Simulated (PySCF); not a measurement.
C5H10. Atoms are numbered in the order given.

```xyz
15

C     -0.9275    -1.4646     0.5735
C     -0.5059    -0.2424     0.2284
C     -1.3876     0.7205    -0.5110
C      0.8830     0.2355     0.5655
C      1.7571     0.5179    -0.6536
H     -1.9360    -1.8116     0.3304
H     -0.2775    -2.1589     1.1139
H     -1.4757     1.6731     0.0386
H     -0.9712     0.9681    -1.5014
H     -2.3974     0.3144    -0.6617
H      0.8032     1.1570     1.1714
H      1.3749    -0.5140     1.2053
H      2.7674     0.8303    -0.3490
H      1.8560    -0.3806    -1.2825
H      1.3421     1.3210    -1.2817
```

Coordinates come from a PBE0-D3(BJ)/def2-SVP optimisation. The values are those of a single conformer.

The numbers are results of PBE/def2-TZVP in PySCF, not measurements.

Atomic charges (e):

```csv
atom,meta-Löwdin,Löwdin,Mulliken,IAO
C1,-0.30,-0.21,-0.28,-0.35
C2,0.05,-0.24,0.07,0.04
C3,-0.35,-0.27,-0.37,-0.43
C4,-0.20,-0.26,-0.14,-0.26
C5,-0.34,-0.31,-0.38,-0.43
H6,0.11,0.12,0.10,0.14
H7,0.11,0.12,0.10,0.14
H8,0.12,0.13,0.12,0.15
H9,0.12,0.13,0.13,0.15
H10,0.12,0.13,0.12,0.15
H11,0.11,0.14,0.09,0.14
H12,0.11,0.14,0.09,0.14
H13,0.12,0.12,0.12,0.15
H14,0.11,0.12,0.12,0.14
H15,0.11,0.12,0.12,0.14
```

Q: Give the Mayer and Wiberg (Löwdin basis) orders of the bonds. (Estimate from the structure and the level; the computed values follow.)

A: 
| bond | Mayer | Wiberg |
|---|---|---|
| C1–C2 | 1.91 | 2.04 |
| C2–C3 | 0.99 | 1.24 |
| C2–C4 | 1.00 | 1.17 |
| C4–C5 | 0.99 | 1.28 |
| C1–H6 | 0.94 | 0.89 |
| C1–H7 | 0.95 | 0.88 |
| C3–H8 | 0.95 | 0.89 |
| C3–H9 | 0.96 | 0.88 |
| C3–H10 | 0.97 | 0.89 |
| C4–H11 | 0.94 | 0.83 |
| C4–H12 | 0.95 | 0.83 |
| C5–H13 | 0.96 | 0.90 |
| C5–H14 | 0.97 | 0.90 |
| C5–H15 | 0.97 | 0.90 |
